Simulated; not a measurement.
Cost and result up the ladder for In(NCMe)H3 (C2H6InN) (10 atoms). Total charge 0; singlet. Geometry: PBE-D4/def2-SVP.

| atom | x (Å) | y (Å) | z (Å) |
| --- | --- | --- | --- |
| C1 | -0.3400 | 0.8428 | -0.0751 |
| C2 | -0.8875 | 2.1813 | -0.2063 |
| In3 | 1.0096 | -2.4838 | 0.2335 |
| N4 | 0.1001 | -0.2322 | 0.0297 |
| H5 | -0.5109 | 2.8292 | 0.6100 |
| H6 | -1.9938 | 2.1475 | -0.1540 |
| H7 | -0.5891 | 2.6217 | -1.1784 |
| H8 | 0.2350 | -3.1005 | -1.2115 |
| H9 | 0.2876 | -2.8137 | 1.7949 |
| H10 | 2.6890 | -1.9923 | 0.1571 |

The program on 2 threads of Arm Neoverse V1 on a shared host. Times are rough, and most runs start from the orbitals of an earlier one. ωB97M-V/def2-TZVP serves as the yardstick here, not as an exact answer. Differences are given only for rows in sets of like size (and for xTB, whose basis is part of the method), since another set adds its own error. Binding counts from free atoms at the same level (C triplet, In doublet, N quartet, H doublet; other spins of the atoms weren't run), without zero-point energy or a counterpoise term.

In the def2 sets In takes a core potential; there is no spin–orbit coupling. Correlated methods freeze 7 core orbitals; core or outer-core shells of In are correlated, in sets that lack core-valence functions. The rows differ in basis, and correlated rows in double-zeta sets carry the largest basis error.

Correlated methods converge slowly with the basis, most of all in double-zeta sets.

| level | functions | wall time |
| --- | --- | --- |
| PBE-D4/def2-SVP | 98 | 1.3 s |
| PBE0-D4/def2-SVP | 98 | 1.9 s |
| PBE-D4/def2-TZVP (with forces) | 179 | 3.1 s |
| PBE0-D4/def2-TZVP | 179 | 3.3 s |
| MP2/def2-TZVP | 179 | 3.7 s |
| BHLYP-D4/def2-TZVP | 179 | 4.2 s |
| r2SCAN-D4/def2-TZVP | 179 | 5.5 s |
| CCSD(T)/def2-SVP | 98 | 10 s |
| ωB97M-V/def2-TZVP | 179 | 13 s |

Q: Estimate what each level gives for the binding energy per atom (eV).

A: 
```csv
level,binding energy per atom (eV),difference from ωB97M-V/def2-TZVP (eV)
PBE-D4/def2-SVP,3.56,–
PBE0-D4/def2-SVP,3.49,–
PBE-D4/def2-TZVP (with forces),3.54,0.05
PBE0-D4/def2-TZVP,3.47,-0.02
MP2/def2-TZVP,3.37,-0.12
BHLYP-D4/def2-TZVP,3.37,-0.12
r2SCAN-D4/def2-TZVP,3.47,-0.02
CCSD(T)/def2-SVP,3.33,–
ωB97M-V/def2-TZVP,3.49,0.00
```
